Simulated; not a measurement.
Reactions of `CB[SiH2]CC`.

Calculated with an electronic-structure code (gas phase, PBE0-D4/def2-TZVP geometries, no zero-point term in ΔE). CCSD(T)/CBS is the MP2 limit (def2-TZVPP, def2-QZVPP) plus CCSD(T) − MP2 in def2-TZVPP, frozen cores. This one scheme is used for every species. For Se outer-core shells are correlated without core-valence functions, which leaves a few kJ/mol of doubt a bond. Scalar relativity is left out up to krypton. Each species was taken in one conformer, which may not be the lowest.

(1) Order these by ΔE at CCSD(T)/CBS, lowest first. (Estimate.)
A. `CB[SiH2]CC` + HCl → `CB[SiH2]Cl` + `CC`
B. `CB[SiH2]CC` + PH₃ → `CBP` + `CC[SiH3]`
C. `CB[SiH2]CC` + `N=C[SeH]` → `C/N=C/[SeH]` + `CB[SiH2]C`
D. `CB[SiH2]CC` + `CNCS` → `CC[SiH2]CS` + `CBNC`
E. `CB[SiH2]CC` + `[SiH3]S` → `CBS[SiH3]` + `CC[SiH3]`
F. `CB[SiH2]CC` + CH₃SH → `CC[SiH2]SC` + `BC`
G. `CB[SiH2]CC` + `CSS` → `CCSSC` + `CB[SiH3]`
H. `CB[SiH2]CC` + `CCO` → `CBOCC` + `CC[SiH3]`

Largest T1 diagnostic: 0.015, for `CBP`.

## Answers

(1) D (-56.6 kcal/mol), H (-42.4 kcal/mol), E (-28.1 kcal/mol), A (-25.4 kcal/mol), F (-19.8 kcal/mol), B (-12.4 kcal/mol), C (+1.4 kcal/mol), G (+4.3 kcal/mol).

Wall-clock times of runs on species here: PBE0-D4/def2-TZVP vibrational analysis (18 runs), 1.5 s to 5 min each. They ran on 2 to 4 threads of various AMD EPYC, Arm Neoverse and Intel Xeon processors (where recorded). Some shared hosts; development build.
